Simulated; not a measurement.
`C[SiH2][AlH][S][AlH2]` + H₂ → `[AlH2][S][AlH][SiH3]` + CH₄  (hydrogenolysis of the Si–C bond)

Isolated molecules relaxed with PBE0-D4/def2-TZVP; ΔE leaves out vibrations. CCSD(T)/CBS is the MP2 limit (def2-TZVPP, def2-QZVPP) plus CCSD(T) − MP2 in def2-TZVPP, frozen cores. This one scheme is used for every species. Functionals use def2-TZVPP. One conformer a species, not always the lowest. Close contacts that the SMILES don't draw, and that count in the energies: H···Al 2.01 Å in `[AlH2][S][AlH][SiH3]`.

CCSD(T)/CBS gives -36.5 kJ/mol.

Task: Another level gave -39.2 kJ/mol. Which?
A. PBE/def2-TZVPP
B. LDA (SPW92)/def2-TZVPP
C. CCSD/def2-TZVPP
D. MP2/def2-TZVPP

Result: C. CCSD/def2-TZVPP -39.2, PBE -44.9, MP2/def2-TZVPP -33.1, LDA (SPW92) -50.2 kJ/mol.

Largest T1 diagnostic among the species: 0.013.

Leaving LDA and LC-ωPBE aside and taking each functional with its dispersion term where it has one, the values, not all of them listed here, spread over 11.9 kJ/mol, from B97M-V to BLYP-D4. LDA lies −5.3 kJ/mol from PBE without D4. From BLYP to BHLYP (50 % exact exchange), in def2-TZVPP and without D4, ΔE moves by −3.3 kJ/mol.

CCSD(T)/CBS has its own doubt, a few kJ/mol and more with outer-core shells, so smaller differences from it don't rank the levels.

Wall-clock times of runs on species here (2 to 13 atoms): BLYP-D4/def2-TZVPP single point (4 runs), 0.1 to 6 s each; CCSD(T)/def2-TZVPP single point (4 runs), 0.1 s to 13 min each. They ran on 2 to 4 threads of Arm Neoverse V1 (where recorded). Some hosts were shared with other jobs. The program was a development build.
